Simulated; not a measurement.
Reactions of `O[SiH](S)Cl`.

Computed with an electronic-structure code on PBE0-D4/def2-TZVP structures; ΔE is electronic, products minus reactants. CCSD(T)/CBS adds triple-zeta CCSD(T) − MP2 to the extrapolated MP2 energy (def2 sets, frozen cores). This one scheme is used for every species. DFT in def2-TZVPP. One conformer a species, not always the lowest.

| reaction | HF/CBS(def2) (eV) | ωB97M-V (eV) | ωB97X-V (eV) | CCSD(T)/CBS(def2) (eV) |
| --- | --- | --- | --- | --- |
| `O[SiH](S)Cl` + CH₃OH → `OC[SiH](O)S` + HCl | 1.37 | 1.16 | 1.16 | 1.18 |
| `O[SiH](S)Cl` + CH₃OH → `CO[SiH](O)S` + HCl | -0.12 | -0.06 | -0.06 | -0.07 |
| `O[SiH](S)Cl` + `CN[SiH2][SiH3]` → `O[SiH2]S` + `CN[SiH]([SiH3])Cl` | -0.13 | -0.13 | -0.13 | -0.13 |
| `O[SiH](S)Cl` + `C=C(C)F` → `C[SiH](S)Cl` + `C=C(O)F` | 1.33 | 1.19 | 1.18 | 1.29 |
| `O[SiH](S)Cl` + `C[O][Al]([F])[O]C` → `CO[SiH](O)S` + `C[O][Al]([F])[Cl]` | -0.50 | -0.43 | -0.43 | -0.43 |
| `O[SiH](S)Cl` + `[CH3][Al]([F])[CH2]O` → `OC[SiH](S)Cl` + `[CH3][Al]([OH])[F]` | -0.54 | -0.56 | -0.57 | -0.59 |
| `O[SiH](S)Cl` + `C[SiH](O)Cl` → `O[Si@H](Cl)C[Si@H](O)Cl` + H₂S | 0.54 | 0.40 | 0.41 | 0.42 |
| `O[SiH](S)Cl` + `N[SiH3]` → `N[SiH](O)Cl` + `[SiH3]S` | -0.24 | -0.21 | -0.21 | -0.21 |
| `O[SiH](S)Cl` + `N[SiH](O)O` → `O[SiH](O)N[SiH](O)Cl` + H₂S | -0.28 | -0.26 | -0.25 | -0.24 |

Largest T1 diagnostic: 0.012, for `C=C(O)F`.

Wall times of runs on species here (2 to 13 atoms): PBE0-D4/def2-TZVPP single point (24 runs), 0.2 to 5.5 s each on 2 to 4 threads, plus one NVIDIA H100 GPU for 2 of the runs; PBE0-D4/def2-TZVP vibrational analysis (18 runs), 1.5 s to 6.6 min each on 2 to 4 threads. They ran on various AMD EPYC, Arm Neoverse and Intel Xeon processors (where recorded). Some hosts and some GPUs were shared, and the program was a development build.
